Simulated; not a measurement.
The numbers below are computed, except where a source is named.
Effect of the nuclear size on neutral moscovium, [Rn] 5f14 6d10 7s2 7p3. Level of theory: Dirac Kohn-Sham, exchange-only LDA, spin-unpolarised, spherical densities, finite nucleus; open shells fill j = l - 1/2 first; Fermi nuclear charge, rms radius 6.1 fm (a radial shooting solver on a logarithmic mesh with Libxc functionals). The rms radius is varied about that value; shifts are against it.

| rms radius (fm) | total energy shift (eV) | density at nucleus (e/bohr^3) | 1s1/2 shift (meV) | 2s1/2 shift (meV) | 6s1/2 shift (meV) | 6p1/2 shift (meV) | 7s1/2 shift (meV) | 7p1/2 shift (meV) | 7p3/2 shift (meV) |
|---|---|---|---|---|---|---|---|---|---|
| 5.2491 | -967 | 5.332e+07 | -338000 | -75000 | -403 | -62.6 | -53.6 | -2.28 | 2.99 |
| 5.8534 | -283 | 4.783e+07 | -99200 | -21900 | -118 | -18.4 | -15.7 | -0.672 | 0.878 |
| 6.1036 | 0 | 4.587e+07 | 0.000 | 0.000 | 0.000 | 0.000 | 0.000 | 0.000 | 0.000 |
| 6.6651 | 637 | 4.202e+07 | 223000 | 49200 | 264 | 41.5 | 35.1 | 1.52 | -1.98 |
| 7.4403 | 1520 | 3.763e+07 | 531000 | 117000 | 629 | 99.1 | 83.3 | 3.64 | -4.72 |

Slopes of the eigenvalues against <r^2> in GHz/fm^2, as finite differences over the two radii next to the reference (eigenvalue slopes, not the field-shift constants of lines): 1s1/2 7660000, 2s1/2 1690000, 6s1/2 9100, 6p1/2 1420, 7s1/2 1210, 7p1/2 52.2, 7p3/2 -68.0.

Cost: 5 timed runs behind this needed 0.33 to 0.35 s of wall time each (median 0.33 s), on one thread of Intel Xeon Platinum 8259CL. The hosts were shared with other jobs, which can slow a run.
